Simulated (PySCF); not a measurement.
CF2, singlet, at a fixed GFN2-xTB geometry whose F-C-F angle is clearly wider than the singlet's equilibrium angle, so the values below are not those of the relaxed singlet.

Here is a job for PySCF.
```python
from pyscf import gto, scf, mp

mol = gto.Mole()
mol.atom = '''
    F    -1.125815   -0.208273    0.036278
    C    -0.016225    0.506140    0.034832
    F     1.136632   -0.129154   -0.059499
'''
mol.basis = '3-21g'
mol.charge = 0
mol.spin = 0
mol.verbose = 4
mol.build()

mf = scf.RHF(mol)
mf.kernel()

pt = mp.MP2(mf)
pt.kernel()
print('E(MP2) = %.10f' % pt.e_tot)
mf.analyze()
```

**Question.** What number of basis functions does MP2/3-21G (PySCF) give?

**Answer.** 27

**Question.** Give the nuclear repulsion energy at the level MP2/3-21G.

**Answer.** 62.2236 Eh

**Question.** What is the computed SCF-reference HOMO-LUMO gap (MP2/3-21G)?

**Answer.** 14.50 eV

**Question.** Give the total energy at the level MP2/3-21G.

**Answer.** -235.6817 Eh
